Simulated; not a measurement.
Values are calculated unless marked as measured or tabulated.
At+, 84 electrons, occupied as [Xe] 4f14 5d10 6s1 6p4 7p1 (not the ground configuration). Code: a radial shooting solver on a logarithmic mesh with Libxc functionals. Model: Dirac Kohn-Sham, Wu-Cohen GGA, spin-unpolarised, spherical densities, point nucleus; open shells are shared between the two j in proportion to 2j + 1.

Normalised radial functions P(r) = r R(r) (large component), r in bohr:

r,5d3/2,5d5/2
0.001873,0.0002,0.0001
0.002621,0.0003,0.0001
0.003638,0.0007,0.0003
0.00505,0.0016,0.0009
0.007011,0.0034,0.0022
0.009811,0.0077,0.0054
0.01362,0.0169,0.0127
0.01891,0.0359,0.0288
0.02625,0.0732,0.0616
0.03643,0.1392,0.1222
0.05098,0.2414,0.2199
0.07077,0.3513,0.3316
0.09825,0.3928,0.3868
0.1364,0.2450,0.2646
0.1908,-0.1438,-0.1023
0.2649,-0.5225,-0.4915
0.3678,-0.4753,-0.4922
0.5105,0.1291,0.0658
0.7144,0.8569,0.7964
0.9918,1.0885,1.0747
1.377,0.7912,0.8177
1.911,0.3625,0.3938
2.674,0.0970,0.1123
3.713,0.0139,0.0175
5.154,0.0009,0.0012
7.154,0.0000,0.0000
10.01,0.0000,0.0000
13.9,0.0000,0.0000
19.29,0.0000,0.0000

5d3/2: eigenvalue -57.405 eV, 2 radial nodes at r = 0.171, 0.483 bohr, <r> = 1.10 bohr, 90 % of the charge inside 1.62 bohr. 5d5/2: eigenvalue -53.443 eV, 2 radial nodes at r = 0.176, 0.496 bohr, <r> = 1.13 bohr, 90 % of the charge inside 1.68 bohr.

Cost: the run behind this took 0.26 s on one thread of Intel Xeon Platinum 8488C. The host was shared with other jobs, which can slow a run.
